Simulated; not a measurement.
Reactions of Cl2F2H2Si2, SMILES `F[SiH](F)[SiH](Cl)Cl`.

Isolated molecules relaxed with PBE0-D4/def2-TZVP; ΔE leaves out vibrations. CCSD(T)/CBS adds triple-zeta CCSD(T) − MP2 to the extrapolated MP2 energy (def2 sets, frozen cores). This one scheme is used for every species. Functionals use def2-TZVPP. B3LYP here is the variant with VWN-RPA as its local correlation; programs differ in this. For Ga, Ge, Ti outer-core shells are correlated without core-valence functions, which leaves a few kJ/mol of doubt a bond. Scalar relativity is left out up to krypton. One conformer a species, not always the lowest.

```json
{"reaction": "`F[SiH](F)[SiH](Cl)Cl` + `OC(F)(F)F` → `FC(F)(F)O[SiH](Cl)Cl` + `F[SiH2]F`", "B3LYP-D4 (eV)": "-1.10", "PBE-D4 (eV)": "-0.87", "CCSD(T)/CBS(def2) (eV)": "-1.17"}
{"reaction": "`F[SiH](F)[SiH](Cl)Cl` + `N[SiH](O)O` → `O[SiH](O)N[SiH](F)F` + `Cl[SiH2]Cl`", "B3LYP-D4 (eV)": "-1.04", "PBE-D4 (eV)": "-0.86", "CCSD(T)/CBS(def2) (eV)": "-1.11"}
{"reaction": "`F[SiH](F)[SiH](Cl)Cl` + `[NH2][Ti]([OH])([F])[F]` → `O[SiH](F)[SiH](Cl)Cl` + `[NH2][Ti]([F])([F])[F]`", "B3LYP-D4 (eV)": "-0.12", "PBE-D4 (eV)": "-0.18", "CCSD(T)/CBS(def2) (eV)": "-0.06"}
{"reaction": "`F[SiH](F)[SiH](Cl)Cl` + `[SiH3]C#C[O][GeH3]` → `F[SiH](F)C#C[SiH3]` + `Cl[SiH](Cl)[O][GeH3]`", "B3LYP-D4 (eV)": "-2.53", "PBE-D4 (eV)": "-2.21", "CCSD(T)/CBS(def2) (eV)": "-2.77"}
{"reaction": "`F[SiH](F)[SiH](Cl)Cl` + `CN[SiH2]O` → `CN([SiH2]O)[SiH](F)F` + `Cl[SiH2]Cl`", "B3LYP-D4 (eV)": "-1.01", "PBE-D4 (eV)": "-0.84", "CCSD(T)/CBS(def2) (eV)": "-1.12"}
{"reaction": "`F[SiH](F)[SiH](Cl)Cl` + `[OH][Ga]([F])[Cl]` → `F[Si](F)(F)[SiH](Cl)Cl` + `[OH][GaH][Cl]`", "B3LYP-D4 (eV)": "-0.93", "PBE-D4 (eV)": "-0.89", "CCSD(T)/CBS(def2) (eV)": "-0.95"}
{"reaction": "`F[SiH](F)[SiH](Cl)Cl` + `C#CC=C` → `F[SiH2][SiH](Cl)Cl` + `C#C/C=C/F`", "B3LYP-D4 (eV)": "2.22", "PBE-D4 (eV)": "2.07", "CCSD(T)/CBS(def2) (eV)": "2.34"}
{"reaction": "`F[SiH](F)[SiH](Cl)Cl` + `CO[SiH](N)O` → `O[SiH](F)[SiH](Cl)Cl` + `CO[SiH](N)F`", "B3LYP-D4 (eV)": "-0.15", "PBE-D4 (eV)": "-0.16", "CCSD(T)/CBS(def2) (eV)": "-0.14"}
{"reaction": "`F[SiH](F)[SiH](Cl)Cl` + `F[SiH2][O][GeH3]` → `F[SiH2][SiH](F)F` + `Cl[SiH](Cl)[O][GeH3]`", "B3LYP-D4 (eV)": "0.03", "PBE-D4 (eV)": "0.03", "CCSD(T)/CBS(def2) (eV)": "0.03"}
{"reaction": "`F[SiH](F)[SiH](Cl)Cl` + `C=C[SiH2]N` → `C=C[SiH2]N[SiH](Cl)Cl` + `F[SiH2]F`", "B3LYP-D4 (eV)": "-1.00", "PBE-D4 (eV)": "-0.81", "CCSD(T)/CBS(def2) (eV)": "-1.07"}
```

Largest T1 diagnostic: 0.024, for `[NH2][Ti]([OH])([F])[F]`.

Wall-clock times of runs on species here (5 to 14 atoms): PBE-D4/def2-TZVPP single point (27 runs), 0.55 to 8.5 s each on 2 to 4 threads, plus one NVIDIA H100 GPU for 5 of the runs; B3LYP-D4/def2-TZVPP single point (27 runs), 0.75 to 12 s each on 2 to 4 threads, plus one NVIDIA H100 GPU for 5 of the runs; PBE0-D4/def2-TZVP relaxation (27 runs), 2.6 s to 2.4 min each on 2 to 4 threads, plus one NVIDIA H100 GPU for 5 of the runs; PBE0-D4/def2-TZVP vibrational analysis (21 runs), 4.1 s to 5.3 min each on 2 to 4 threads, plus one NVIDIA H100 GPU for one of the runs. They ran on various AMD EPYC, Arm Neoverse and Intel Xeon processors (where recorded). Some hosts and some GPUs were shared, and the program was a development build.
